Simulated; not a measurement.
An input meant for the cluster Pb3Se3 (charge 0, singlet; scaled by 1.25).

```yaml
crystal:
  periodic: [false, false, false]
  atoms:
    - {symbol: Pb, position_ang: [1.351621, 3.926562, -1.351776]}
    - {symbol: Pb, position_ang: [-1.823764, -3.386678, -2.067534]}
    - {symbol: Pb, position_ang: [0.870944, -0.996551, 6.312572]}
    - {symbol: Se, position_ang: [-0.904390, 1.034840, -6.559834]}
    - {symbol: Se, position_ang: [-3.781816, 1.382550, 2.654240]}
    - {symbol: Se, position_ang: [4.287404, -1.960700, 1.012332]}
basis:
  gaussian: {orbitals: def2-mTZVPP}
hamiltonian: {xc: {name: wPBEh}}
scf: {omitted_lower_state_checks: [starts]}
output: {forces: true}
```

```sh
$ dft run in.yaml --threads 4 --pin off --events-out ev --progress --plain --max-ram 6963MiB
```

Shortened log:

```
Functional definition: wPBEh
2229 factors; integrals over basis functions are off by at most 3.3e-4 eV
151 factors; integrals over basis functions are off by at most 2.7e-6 eV
mean field evaluation 1: about -211707.0229 eV, gradient 6.3e1 eV
mean field evaluation 2: about -211140.7670 eV, gradient 2.4e2 eV
mean field evaluation 4: about -211432.8234 eV, gradient 1.2e2 eV
mean field evaluation 8: about -211754.4945 eV, gradient 7.4e0 eV
mean field evaluation 16: about -211754.8849 eV, gradient 1.4e0 eV
mean field evaluation 32: about -211755.0789 eV, gradient 1.4e-2 eV
mean field -211755.07895802 eV, -7781.8556189595 hartree, gradient 8.6e-9 eV, S^2 0.000000; 0 other end points of the search recorded, 0 dependent functions left out
reference -211755.07903472 eV, -7781.8556217780 hartree; 84, 84 occupied and 132, 132 virtual orbitals, 2229 factors
Total energy: -211755.07903472 eV, -7781.8556217780 hartree
Atom 0 at     1.351621     3.926562    -1.351776 Å, force    -0.074404    -0.119304    -0.038544 eV/Å
Atom 1 at    -1.823764    -3.386678    -2.067534 Å, force     0.047661     0.144961    -0.048666 eV/Å
Atom 2 at     0.870944    -0.996551     6.312572 Å, force    -0.006736     0.018780    -0.169593 eV/Å
Atom 3 at    -0.904390     1.034840    -6.559834 Å, force     0.019138    -0.046129     0.179784 eV/Å
Atom 4 at    -3.781816     1.382550     2.654240 Å, force     0.150187    -0.050469    -0.004774 eV/Å
Atom 5 at     4.287404    -1.960700     1.012332 Å, force    -0.135845     0.052161     0.081792 eV/Å
Dipole moment:     0.295795    -0.277137     1.849766 e Å
Checks for a lower state left out: starts
```

In this input the coordinates are in bohr but typed as ångström. Self-consistency was reached. The result belongs to that input, not to the species as meant.

In the def2 sets Pb takes a core potential; there is no spin–orbit coupling.

The calculation behind this (6 atoms in its input) took 97 s of wall time on 4 threads of Arm Neoverse V2. The host was shared, and the program was a development build.
